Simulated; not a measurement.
All-electron atom: Sr III in [Ar] 3d10 4s2 4p5 5s1 (not the ground configuration).

All-electron calculation, Dirac Kohn-Sham, BP86, spin-unpolarised, spherical densities, point nucleus; open shells fill j = l - 1/2 first. Program: a radial shooting solver on a logarithmic mesh with Libxc functionals.

Energy parts (eV):
total: -86506.414
kinetic: 89112.814
electron-nucleus: -207998.064
Hartree: 35241.418
exchange-correlation: -2862.582

Orbitals (lengths in bohr, moments of r in powers of bohr):
orbital  occ.  eigenvalue (eV)     <r^2>       <r^4>
1s1/2       2        -15956.80  0.002066  0.00001102
2s1/2       2        -2179.033   0.03500    0.002119
2p1/2       2        -1985.021   0.02669    0.001434
2p3/2       4        -1916.572   0.02809    0.001573
3s1/2       2        -355.0847    0.2777      0.1211
3p1/2       2        -284.6422    0.2819      0.1322
3p3/2       4        -274.1403    0.2937      0.1434
3d3/2       4        -150.5178    0.2993      0.1824
3d5/2       6        -148.6834    0.3036      0.1876
4s1/2       2         -60.5320     2.004       6.107
4p1/2       2         -42.6624     2.530       10.16
4p3/2       3         -41.3920     2.630       10.97
4d3/2       0         -17.0600     5.803       59.80
4d5/2       0         -16.9523     5.871       61.14
5s1/2       1         -16.0501     12.59       227.7
5p1/2       0         -12.0896     17.11       422.7
5p3/2       0         -11.8935     17.58       445.4

The highest occupied level is 5s1/2 at -16.050 eV. The configuration is held as typed, so some empty levels lie below it. Summed over all electrons, <r^2> = 35.10 bohr^2, which gives a Langevin (diamagnetic) susceptibility term of -27.8 x 10^-6 cm^3/mol.

Run on one thread of a shared host, so times are rough (Arm Neoverse N1): 0.18 s of CPU time, 0.19 s wall, 14 iterations on 2587 mesh points.
